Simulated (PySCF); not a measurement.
Bonds: In1-N2 2.389 Å, N2-C3 1.458 Å, N2-C4 1.458 Å. In1 carries H12, H13, H14; N2 carries H5; C3 carries H6, H7, H8; C4 carries H9, H10, H11.

Geometry: PBE0-D3(BJ)/def2-SVP; GIAO shifts from PySCF 2.14.0 with density-fitted response routines, gas phase, scalar relativity only through the core potential, averaged over equivalent atoms.

At KT2/pcSseg-1 (def2-TZVP on In) (151 basis functions, 23 s wall time on 1 thread of an Arm Neoverse V1, shared host):
| atoms | δ (ppm) |
| --- | --- |
| N2 | 46.3 |
| C3/C4 | 41.6 |
| H12/H13/H14 | 5.19 |
| H6/H7/H8/H9/H10/H11 | 2.52 |
| H5 | 1.11 |

Shifts are taken against calculated references (same method and geometry level): NH3 for ¹⁵N (σref 264.30); ¹³C (σref 183.22) and ¹H (σref 31.18) against TMS.

**Question.** What do these become at PBE0/pcSseg-1 (def2-TZVP on In)?

**Answer.** 
| atoms | δ at PBE0/pcSseg-1 (def2-TZVP on In) | change |
| --- | --- | --- |
| N2 | 39.4 | -6.9 |
| C3/C4 | 39.8 | -1.8 |
| H12/H13/H14 | 4.95 | -0.24 |
| H6/H7/H8/H9/H10/H11 | 2.44 | -0.08 |
| H5 | 0.88 | -0.23 |

Scale: ¹⁵N (σ = 265.67 ppm) vs NH3; TMS for ¹³C (σ = 184.41 ppm) and ¹H (σ = 31.27 ppm) (reference shieldings calculated alike).

The largest change is at N2 (nitrogen bonded to 2 C, In, H). Cost: 151 basis functions, 20 s wall time on 1 thread of an Arm Neoverse V1, shared host.

In is described by an effective core potential, so it has no shielding of its own here; spin–orbit effects on the atoms bonded to it, which can be large, are absent, and the values of these neighbours are rough. Experimental scales use liquid or dissolved standards, which lie at an offset from isolated NH3 (liquid NH3: subtract about 20 ppm).
